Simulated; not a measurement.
Results of a calculation; reference values are marked as such.
Ionisation ladder of mercury, from Hg44+ to Hg65+. Each ion is in the ground configuration listed by NIST, and IE = E(next ion) - E(this ion). Code: a radial shooting solver on a logarithmic mesh with Libxc functionals. Model: Dirac Kohn-Sham, PBE, spin-unpolarised, spherical densities, finite nucleus; open shells fill j = l - 1/2 first; Fermi nuclear charge, rms radius 5.4648 fm.

\begin{tabular}{lrrrrrrrrr}
species & configuration & E (hartree) & IE, Delta-SCF (eV) & -e(HOMO) (eV) & HOMO & <r> HOMO (bohr) & IE, NIST (eV) & kind & error (eV) \\ \hline
Hg44+ & [Kr] & -18367.4609 & 2357.7 & 2327.2 & 4p3/2 & 0.377 & 2354 & theory & +3.7 \\
Hg45+ & [Ar] 3d10 4s2 4p5 & -18280.8179 & 2418.8 & 2388.2 & 4p3/2 & 0.375 & 2412 & theory & +6.8 \\
Hg46+ & [Ar] 3d10 4s2 4p4 & -18191.9294 & 2480.1 & 2449.4 & 4p3/2 & 0.373 & 2478 & theory & +2.1 \\
Hg47+ & [Ar] 3d10 4s2 4p3 & -18100.7869 & 2541.6 & 2510.8 & 4p3/2 & 0.371 & 2539 & theory & +2.6 \\
Hg48+ & [Ar] 3d10 4s2 4p2 & -18007.3840 & 2756.3 & 2723.5 & 4p1/2 & 0.348 & 2745 & theory & +11.3 \\
Hg49+ & [Ar] 3d10 4s2 4p1 & -17906.0917 & 2822.0 & 2789.1 & 4p1/2 & 0.347 & 2815 & theory & +7.0 \\
Hg50+ & [Ar] 3d10 4s2 & -17802.3842 & 2997.7 & 2965.2 & 4s1/2 & 0.350 & 2981 & theory & +16.7 \\
Hg51+ & [Ar] 3d10 4s1 & -17692.2220 & 3063.1 & 3030.3 & 4s1/2 & 0.348 & 3050 & semi-emp. & +13.2 \\
Hg52+ & [Ar] 3d10 & -17579.6539 & 5056.8 & 4986.0 & 3d5/2 & 0.161 & 5055 & theory & +1.8 \\
Hg53+ & [Ar] 3d9 & -17393.8206 & 5199.4 & 5127.9 & 3d5/2 & 0.160 & 5191 & theory & +8.4 \\
Hg54+ & [Ar] 3d8 & -17202.7460 & 5343.5 & 5271.2 & 3d5/2 & 0.159 & 5335 & theory & +8.5 \\
Hg55+ & [Ar] 3d7 & -17006.3770 & 5489.0 & 5416.0 & 3d5/2 & 0.158 & 5490 & theory & -1.0 \\
Hg56+ & [Ar] 3d6 & -16804.6612 & 5635.9 & 5562.2 & 3d5/2 & 0.157 & 5636 & theory & -0.1 \\
Hg57+ & [Ar] 3d5 & -16597.5473 & 5784.1 & 5709.8 & 3d5/2 & 0.156 & 5780 & theory & +4.1 \\
Hg58+ & [Ar] 3d4 & -16384.9846 & 6045.8 & 5968.9 & 3d3/2 & 0.151 & 6041 & theory & +4.8 \\
Hg59+ & [Ar] 3d3 & -16162.8041 & 6200.7 & 6123.0 & 3d3/2 & 0.150 & 6192 & theory & +8.7 \\
Hg60+ & [Ar] 3d2 & -15934.9343 & 6356.8 & 6278.5 & 3d3/2 & 0.148 & 6356 & theory & +0.8 \\
Hg61+ & [Ar] 3d1 & -15701.3257 & 6514.3 & 6435.3 & 3d3/2 & 0.147 & 6508 & theory & +6.3 \\
Hg62+ & [Ar] & -15461.9307 & 6945.8 & 6878.0 & 3p3/2 & 0.171 & 6933 & theory & +12.8 \\
Hg63+ & [Ne] 3s2 3p5 & -15206.6779 & 7081.6 & 7013.6 & 3p3/2 & 0.170 & 7066 & theory & +15.6 \\
Hg64+ & [Ne] 3s2 3p4 & -14946.4326 & 7217.9 & 7149.7 & 3p3/2 & 0.170 & 7211 & theory & +6.9 \\
Hg65+ & [Ne] 3s2 3p3 & -14681.1810 & 7354.3 & 7286.1 & 3p3/2 & 0.169 & 7350 & theory & +4.3 \\
\end{tabular}

Reference values: NIST Atomic Spectra Database (exp. = measured, semi-emp. = semi-empirical, theory = theoretical value adopted there). The ionisation energy per charge of the ion left behind rises most, in proportion, at Hg52+ ([Ar] 3d10), from 58.906 to 95.411 eV. Spin polarisation and multiplet splitting are left out, so open shells lie too high by an amount that depends on their filling.

Beside tabulated values, note that spin-unpolarised runs miss the spin-polarisation part of the exchange energy of open shells.

Time and hardware: 23 timed runs behind this needed 0.08 to 0.13 s of wall time each (median 0.09 s), on one thread (processor not recorded).
